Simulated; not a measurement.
System: C₂H₂Cl₃, charge -1, multiplicity 1. It need not be the lowest isomer of its formula. Whether it binds its extra electron was not tested at this geometry. 
Coordinates optimised at B3LYP-D3(BJ)/def2-TZVP:
```
C
H 1 1.0865
H 1 1.0931 2 110.51
C 1 1.5110 2 108.98 3 -130.47
Cl 1 1.8507 2 104.61 3 111.21
Cl 4 1.8927 1 104.45 2 165.48
Cl 4 1.9261 1 98.70 2 58.45
```
Charge -1, spin multiplicity 1.

Basis-set convergence of Hartree-Fock and MP2 correlation energies (hartree) with the program. Valence correlation only, unless marked. No spin-orbit coupling. Non-relativistic. This anion needs diffuse functions, which these sets lack.

| basis | functions | E(HF) | E(corr, MP2) |
|---|---|---|---|
| cc-pV(D+d)Z | 107 | -1455.38463 | -0.69187 |
| cc-pV(T+d)Z | 205 | -1455.45200 | -0.91363 |
| cc-pV(Q+d)Z | 362 | ? | ? |

Some entries are withheld; supply them.


- cc-pV(Q+d)Z, E(HF): -1455.46956
- cc-pV(Q+d)Z, E(corr, MP2): -0.99729
